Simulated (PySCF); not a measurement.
RuCp(CO)2(CF3), C₈H₅F₃O₂Ru (singlet state).
Bonds: Ru1–C2, Ru1–C3, Ru1–C4, Ru1–C5, Ru1–C6, Ru1–C12, Ru1–C14, Ru1–C16, C2–C3, C2–C6, C3–C4, C4–C5, C5–C6, C12–O13, C14–O15, C16–F17, C16–F18, C16–F19. Hydrogens: H7 on C2; H8 on C3; H9 on C4; H10 on C5; H11 on C6.

Method used: PBE0-D3(BJ)/def2-SVP geometry optimisation, gas phase, def2 core potentials past Kr (PySCF).

Q: What internal coordinates does the optimisation give?

A: 
```
                     bond  length (Å)
   Ru1–C2, Ru1–C3, Ru1–C6       2.257
           Ru1–C4, Ru1–C5       2.274
         Ru1–C12, Ru1–C14       1.864
                  Ru1–C16       2.058
      C2–C3, C2–C6, C4–C5       1.418
   C2–H7 and 4 like bonds       1.089
             C3–C4, C5–C6       1.438
         C12–O13, C14–O15       1.145
C16–F17, C16–F18, C16–F19       1.351
```

Bonds in one row agree within 0.01 Å and their mean is given. A selection of angles:
```
      angle  degrees
  C2–Ru1–C3     36.7
  C2–Ru1–C4     61.2
 C2–Ru1–C12    133.6
 C2–Ru1–C16     88.2
 C3–Ru1–C12    159.8
 C3–Ru1–C14    101.8
 C3–Ru1–C16    106.4
  C4–Ru1–C5     36.2
 C4–Ru1–C12    126.8
 C4–Ru1–C14     98.7
 C4–Ru1–C16    143.4
C12–Ru1–C14     92.2
C12–Ru1–C16     88.4
  Ru1–C2–C3     71.4
   C3–C2–C6    108.4
Ru1–C12–O13    177.5
Ru1–C16–F17    111.7
Ru1–C16–F18    116.0
F17–C16–F18    105.6
```

Dihedral angles: C2–Ru1–C4–C3 -38° (synclinal); C2–Ru1–C5–C4 -80° (synclinal); C2–Ru1–C16–F17 -58° (synclinal).

The 8 C–Ru bonds span 1.864 Å (Ru1–C14) to 2.274 Å (Ru1–C5), a spread of 0.410 Å. Ru1 (ruthenium bonded to 8 C) has angles from 36.2° to 159.9°. The C–C distances run from 1.413 Å (C4–C5) to 1.438 Å (C3–C4), a spread of 0.025 Å.

Point group: Cs (tolerance 0.08 Å). No PBE0-D3(BJ)/def2-SVP frequencies stand behind this structure, so it isn't proved a minimum.

Hardware: an AMD EPYC 9R45 with 2 threads, shared host with 96 logical CPUs at a one-minute load of 20. Cost: 3.2 min wall, 8.1 min CPU, 1.8 GiB resident at most. These figures are those of the optimisation.
